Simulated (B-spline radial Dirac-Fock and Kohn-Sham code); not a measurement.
# Two-hole binding energies of Cf⁺

System: Cf⁺, configuration 1s2 2s2 2p6 3s2 3p6 3d10 4s2 4p6 4d10 4f14 5s2 5p6 5d10 5f10 6s2 6p6 7s1.

Input file task.json (cfg lists n, l and occupation; rrms is the nuclear radius in fm):

```json
{"items": [{
  "Z": 98,
  "q": 1,
  "cfg": [[1, 0, 2], [2, 0, 2], [2, 1, 6], [3, 0, 2], [3, 1, 6], [3, 2, 10], [4, 0, 2], [4, 1, 6], [4, 2, 10], [4, 3, 14], [5, 0, 2], [5, 1, 6], [5, 2, 10], [5, 3, 10], [6, 0, 2], [6, 1, 6], [7, 0, 1]],
  "A": 251,
  "rrms": 5.8435,
  "do": ["binding", "quiet", "double"]
}]}
```

Run with: `python xray_run.py task.json out`

Level of theory: relaxed Dirac-Fock hole states (ΔSCF) with Breit and QED corrections and a finite nucleus; an atomic code on a B-spline grid. U is the two-hole binding energy less the two single-hole energies, the effective repulsion of the holes after relaxation. Each two-hole energy is an average over J within one jj subconfiguration.

```csv
holes,E(a) (eV),E(b) (eV),E(ab) (eV),U (eV)
1s⁻¹ 3p3/2⁻¹,134946.7,5137.4,140242.1,158.0
2s⁻²,26030.9,26030.9,?,?
2s⁻¹ 2p1/2⁻¹,26030.9,25119.2,51497.9,347.7
2s⁻¹ 2p3/2⁻¹,26030.9,19917.0,46245.9,298.0
2s⁻¹ 3p1/2⁻¹,26030.9,6365.6,32550.2,153.7
2s⁻¹ 3d5/2⁻¹,26030.9,4260.6,30430.1,138.6
2p3/2⁻¹ 3d3/2⁻¹,19917.0,4497.4,24563.8,149.4
3p1/2⁻¹ 3p3/2⁻¹,6365.6,5137.4,11596.9,93.8
3p3/2⁻²,5137.4,5137.4,10363.9,89.0
3d3/2⁻²,4497.4,4497.4,9103.9,109.1
4d3/2⁻¹ 4d5/2⁻¹,1007.3,947.5,1992.4,37.6
4d5/2⁻²,947.5,947.5,1931.5,36.5
5p3/2⁻²,270.7,270.7,560.7,19.3
5d5/2⁻²,140.1,140.1,298.1,18.0
```

Q: Give the missing two-hole energy and U.

A: E(ab) = 52418.8 eV and U = 356.9 eV.

Values without a named source are computed, but for edge energies of neutral atoms, which are taken from tables.
